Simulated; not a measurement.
All-electron atom: H in 1s1 (the NIST ground configuration). All-electron calculation, scalar-relativistic Kohn-Sham, PBEsol, spin-unpolarised, spherical densities, finite nucleus; Gaussian nuclear charge, rms radius 0.8783 fm; without spin polarisation the odd electron is poorly described. Program: a radial shooting solver on a logarithmic mesh with Libxc functionals.

Normalised radial functions P(r) = r R(r), r in bohr:

```
   r/bohr * 1s (the largest magnitude, 0.7, reaches the edge; | marks zero)
  0.05453 |       *
   0.0586 |       *
  0.06348 |        *
  0.06877 |        *
  0.07391 |         *
  0.08006 |          *
  0.08673 |           *
   0.0932 |            *
    0.101 |            *
   0.1094 |             *
   0.1175 |              *
   0.1273 |                *
   0.1379 |                 *
   0.1482 |                  *
   0.1606 |                   *
    0.174 |                     *
   0.1869 |                      *
   0.2025 |                       *
   0.2194 |                         *
   0.2358 |                          *
   0.2554 |                            *
   0.2767 |                              *
   0.2973 |                                *
   0.3221 |                                 *
   0.3489 |                                   *
   0.3749 |                                     *
   0.4062 |                                       *
     0.44 |                                         *
   0.4729 |                                          *
   0.5122 |                                            *
   0.5549 |                                              *
   0.5963 |                                                *
    0.646 |                                                 *
   0.6998 |                                                  *
    0.752 |                                                    *
   0.8147 |                                                     *
   0.8825 |                                                     *
   0.9484 |                                                      *
    1.027 |                                                      *
    1.113 |                                                      *
    1.196 |                                                      *
    1.296 |                                                     *
    1.404 |                                                    *
    1.508 |                                                  *
    1.634 |                                                *
     1.77 |                                              *
    1.902 |                                            *
    2.061 |                                         *
    2.232 |                                      *
    2.399 |                                   *
    2.599 |                                *
    2.815 |                            *
    3.025 |                         *
    3.277 |                      *
     3.55 |                  *
    3.815 |                *
    4.133 |             *
    4.477 |          *
    4.812 |        *
    5.212 |      *
    5.646 |    *
    6.068 |   *
    6.573 |  *
```

1s: eigenvalue -6.332 eV, 0 radial nodes, <r> = 1.65 bohr, 90 % of the charge inside 2.98 bohr.

Timing: the calculation behind this took 0.05 s on one thread (processor not recorded).
